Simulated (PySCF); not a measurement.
Bonds: Cu1-N2 1.826 Å, Cu1-O8 1.776 Å, N2-C3 1.157 Å, C3-C4 1.447 Å. C4 carries H5, H6, H7; O8 carries H9.

Geometry: PBE0-D3(BJ)/def2-SVP; GIAO shifts from PySCF 2.14, gas phase, non-relativistic, averaged over equivalent atoms.

At PBE/pcSseg-1 (pcSseg-2 on Cu) (161 basis functions, 23 s wall time on 1 thread of an Arm Neoverse V2, shared host):
```json
{"atoms": "N2", "δ (ppm)": "225.6"}
{"atoms": "C3", "δ (ppm)": "102.8"}
{"atoms": "C4", "δ (ppm)": "1.8"}
{"atoms": "H5/H6/H7", "δ (ppm)": "2.17"}
{"atoms": "H9", "δ (ppm)": "-0.94"}
{"atoms": "O8", "δ (ppm)": "-18.2"}
```

References, each an isolated molecule treated in the same way: NH3 for ¹⁵N (σ = 265.06 ppm); ¹³C (σ = 180.03 ppm) and ¹H (σ = 31.20 ppm) against TMS; ¹⁷O (σ = 334.63 ppm) against H2O.

Q: Predict the values at B3LYP/pcSseg-1 (pcSseg-2 on Cu) on the same geometry.

A: 
```csv
atoms,δ at B3LYP/pcSseg-1 (pcSseg-2 on Cu),change
N2,236.1,+10.5
C3,111.1,+8.3
C4,1.3,-0.5
H5/H6/H7,2.17,+0.00
H9,-1.58,-0.64
O8,-45.9,-27.7
```

Chemical shifts δ = σref − σ; NH3 for ¹⁵N (263.54 ppm); TMS for ¹³C (179.24 ppm) and ¹H (31.38 ppm); H2O for ¹⁷O (334.04 ppm), all at this level.

The largest change is at O8 (oxygen bonded to Cu, H). Cost: 161 basis functions, 14 s wall time on 1 thread of an Arm Neoverse V2, shared host.

Experimental scales use liquid or dissolved standards, which lie at an offset from isolated NH3 (liquid NH3: subtract about 20 ppm) and H2O (liquid H2O: subtract about 36 ppm). Unscaled 15N shifts of sp2 nitrogen come out 20 to 40 ppm too high even then.
